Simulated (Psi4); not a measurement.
C5H5Tl, charge +1, doublet, at the geometry of the source list (a state made from the parent by changing its charge; the spin is typed, not shown lowest) (core potentials on Tl); HF/def2-SVP (Psi4 1.11).

Psi4 was given this input:
```
memory 2 GB

molecule {
1 2
Tl    1.53740000    0.15470000   -1.58260000
C     0.38200000   -1.04520000    0.47540000
C    -0.63260000   -0.90450000   -0.49570000
C    -0.91450000    0.47210000   -0.63620000
C    -0.07470000    1.18170000    0.24900000
C     0.72630000    0.24360000    0.93660000
H     0.71050000   -1.97410000    0.90830000
H    -1.20550000   -1.70820000   -0.92630000
H    -1.73780000    0.88990000   -1.18940000
H    -0.15210000    2.22960000    0.48190000
H     1.36110000    0.46030000    1.77900000
}

set {
  basis def2-svp
  reference uhf
  df_basis_scf cc-pvtz-jkfit
}

energy('scf')
print_variables()
```

Output, abridged:

```
   => Loading Basis Set <=

    Name: DEF2-SVP
    Role: ORBITAL
    Keyword: BASIS

    !!!  WARNING: ECP capability is in beta. Please check occupations closely.  !!!

         ---------------------------------------------------------
                                   SCF
               by Justin Turney, Rob Parrish, Andy Simmonett
                          and Daniel G. A. Smith
                              UHF Reference
         ---------------------------------------------------------

  ==> Geometry <==

    Molecular point group: c1
    Full point group: C1

    Geometry (in Angstrom), charge = 1, multiplicity = 2:

       Center              X                  Y                   Z               Mass
    ------------   -----------------  -----------------  -----------------  -----------------
         TL           0.396961415882     0.039970048206    -0.408653054417   204.974427800000
         C           -0.758438584118    -1.159929951794     1.649346945583    12.000000000000
         C           -1.773038584118    -1.019229951794     0.678246945583    12.000000000000
         C           -2.054938584118     0.357370048206     0.537746945583    12.000000000000
         C           -1.215138584118     1.066970048206     1.422946945583    12.000000000000
         C           -0.414138584118     0.128870048206     2.110546945583    12.000000000000
         H           -0.429938584118    -2.088829951794     2.082246945583     1.007825032230
         H           -2.345938584118    -1.822929951794     0.247646945583     1.007825032230
         H           -2.878238584118     0.775170048206    -0.015453054417     1.007825032230
         H           -1.292538584118     2.114870048206     1.655846945583     1.007825032230
         H            0.220661415882     0.345570048206     2.952946945583     1.007825032230

  Running in c1 symmetry.

  Rotational constants: A =      0.14993  B =      0.05049  C =      0.05049 [cm^-1]
  Rotational constants: A =   4494.67936  B =   1513.70432  C =   1513.59539 [MHz]
  Nuclear repulsion =  291.756969064485418

  Charge       = 1
  Multiplicity = 2
  Electrons    = 55
  Nalpha       = 28
  Nbeta        = 27

  ==> Algorithm <==

  SCF Algorithm Type is DF.
  DIIS enabled.
  MOM disabled.
  Fractional occupation disabled.
  Guess Type is SAD.
  Energy threshold   = 1.00e-06
  Density threshold  = 1.00e-06
  Integral threshold = 1.00e-12

  ==> Primary Basis <==

  Basis Set: DEF2-SVP
    Blend: DEF2-SVP
    Number of shells: 55
    Number of basis functions: 121
    Number of Cartesian functions: 128
    Spherical Harmonics?: true
    Max angular momentum: 2

  Core potential: DEF2-SVP
    Number of shells: 4
    Number of ECP primitives: 26
    Number of ECP core electrons: 60
    Max angular momentum: 3

Traceback (most recent call last):
  File "psi4", line 375, in <module>
  File "<string>", line 33, in <module>
  File "site-packages/psi4/driver/driver.py", line 533, in energy
  File "site-packages/psi4/driver/procrouting/proc.py", line 2760, in run_scf
  File "site-packages/psi4/driver/procrouting/proc.py", line 1939, in scf_helper
  File "site-packages/psi4/driver/procrouting/proc.py", line 1462, in scf_wavefunction_factory
  File "site-packages/psi4/driver/p4util/python_helpers.py", line 169, in _pybuild_basis
  File "site-packages/psi4/driver/qcdb/libmintsbasisset.py", line 722, in pyconstruct
  File "site-packages/psi4/driver/qcdb/libmintsbasisset.py", line 976, in construct

psi4.driver.qcdb.exceptions.BasisSetNotFound: BasisSet::construct: Unable to find a basis set for atom 1 for key JKFIT among:
  Shell Entries: ['TL']
  Basis Sets: [('CC-PVTZ-JKFIT', 'CC-PVTZ-JKFIT', None)]
  File Path: tmpz4yqit5w, tmpz4yqit5w, basis
  Input Blocks:

Printing out the relevant lines from the Psithon --> Python processed input file:
    """)
    core.IO.set_default_namespace("")
    core.set_global_option("BASIS", "def2-svp")
    core.set_global_option("REFERENCE", "uhf")
    core.set_global_option("DF_BASIS_SCF", "cc-pvtz-jkfit")
--> energy('scf')
    print_variables()

!----------------------------------------------------------------------------------!
!                                                                                  !
!  BasisSet::construct: Unable to find a basis set for atom 1 for key JKFIT among: !
!   Shell Entries: ['TL']                                                          !
!   Basis Sets: [('CC-PVTZ-JKFIT', 'CC-PVTZ-JKFIT', None)]                         !
!   File Path: tmpz4yqit5w,       !
!     tmpz4yqit5w,                !
!     basis                                          !
!   Input Blocks:                                                                  !
!                                                                                  !
!----------------------------------------------------------------------------------!

QcdbException BasisSetNotFound: BasisSet::construct: Unable to find a basis set for atom 1 for key JKFIT among:
  Shell Entries: ['TL']
  Basis Sets: [('CC-PVTZ-JKFIT', 'CC-PVTZ-JKFIT', None)]
  File Path: tmpz4yqit5w, tmpz4yqit5w, basis
  Input Blocks:
```

The input was rejected before any calculation.
